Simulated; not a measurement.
Reaction (cleavage of the Ga–Sb bond): `[CH3][Sb]([OH])[GaH2]` + `CCO` → `CC[O][GaH2]` + `[CH3][SbH][OH]`

Isolated molecules relaxed with PBE0-D4/def2-TZVP; ΔE leaves out vibrations. CCSD(T)/CBS is the MP2 limit (def2-TZVPP, def2-QZVPP) plus CCSD(T) − MP2 in def2-TZVPP, frozen cores. DFT in def2-TZVPP. Elements past krypton have def2 core potentials. For Ga, Sb outer-core shells are correlated without core-valence functions, which leaves a few kJ/mol of doubt a bond. Scalar relativity is left out up to krypton. Each species was taken in one conformer, which may not be the lowest.

CCSD(T)/CBS gives -14.6 kJ/mol.

(1) Another level gave -20.9 kJ/mol. Which?
A. CCSD(T)/def2-TZVPP
B. revPBE-D4/def2-TZVPP
C. r2SCANh/def2-TZVPP
D. revPBE/def2-TZVPP

Largest T1 diagnostic among the species: 0.014.

Results:

(1) A. CCSD(T)/def2-TZVPP -20.9, revPBE-D4 -7.3, r2SCANh -15.3, revPBE -2.4 kJ/mol.

At CCSD(T), def2-SVP lies −13.8 kJ/mol from the extrapolated value and def2-TZVPP −6.4 kJ/mol. From r2SCAN to r2SCAN0 (25 % exact exchange), in def2-TZVPP and without D4, ΔE moves by +4.4 kJ/mol.

CCSD(T)/CBS has its own doubt, a few kJ/mol and more with outer-core shells, so smaller differences from it don't rank the levels.

Wall-clock times of runs on species here (8 to 11 atoms): revPBE-D4/def2-TZVPP single point (4 runs), 1.8 to 2 s each; CCSD(T)/def2-TZVPP single point (4 runs), 30 s to 6.7 min each. They ran on 2 to 4 threads of Arm Neoverse V2 (where recorded). Some hosts were shared, so the times are rough. The program was a development build.
